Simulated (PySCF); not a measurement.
3-bromostyrene, C8H7Br.
SMILES: `C=CC1=CC=CC(Br)=C1`

All values: PBE0/def2-SVPD (PySCF, non-relativistic), on one gas-phase PBE0-D3(BJ)/def2-SVP geometry that isn't relaxed in the solvent. The solvent is an IEF-PCM continuum (cavity from Bondi-type radii × 1.2), and excitations are vertical TDDFT with non-equilibrium linear response and a frozen core. Only the electrostatic response of the medium enters. Spin–orbit coupling is left out although an atom past zinc is present.

Gas-phase singlets (H = HOMO, L = LUMO):

```csv
state,E (eV),λ (nm),f,leading configurations
S1,4.608,269,0.050,"H→L 38%, H-1→L 36%"
S2,5.019,247,0.306,"H→L 52%, H-1→L 41%"
S3,5.551,223,0.139,"H→L+1 66%, H-1→L 21%"
S4,5.604,221,0.000,"H→L+2 70%, H-1→L+2 26%"
S5,5.920,209,0.001,"H-2→L 82%, H-1→L+2 11%"
```

Give the list for dichloromethane (ε = 8.93), n² = 2.03.

```
state  E (eV)  λ (nm)      f  leading configurations  change by rank (eV)
   S1   4.630     268  0.133      H→L 48%, H-1→L 26%               +0.022
   S2   4.926     252  0.359      H→L 46%, H-1→L 43%               -0.093
   S3   5.527     224  0.220    H→L+1 64%, H-1→L 27%               -0.024
   S4   5.593     222  0.000  H→L+2 74%, H-1→L+2 22%               -0.011
   S5   5.894     210  0.001  H-1→L+2 75%, H→L+2 22%               -0.026
```

How do the frontier levels move from gas to dichloromethane?

```csv
orbital,gas (eV),solvent (eV),change (eV)
LUMO+2,-0.06,-0.08,-0.02
LUMO+1,-0.69,-0.64,+0.05
LUMO,-1.47,-1.40,+0.07
HOMO,-6.86,-6.81,+0.05
HOMO-1,-7.27,-7.28,-0.01
HOMO-2,-8.35,-8.47,-0.12
HOMO-3,-8.66,-8.64,+0.02
```

The HOMO–LUMO gap goes from 5.39 to 5.41 eV.

Hardware: an Arm Neoverse V1 with one thread (shared host). Cost: 53 s, 1.1 GiB resident at most. This is the whole response run at PBE0/def2-SVPD in dichloromethane, SCF included.

The values belong to the conformer `[CH2:1]=[CH:2][c:3]1[cH:4][cH:5][cH:6][c:7]([Br:8])[cH:9]1`: C1–C2–C3–C4 180°.
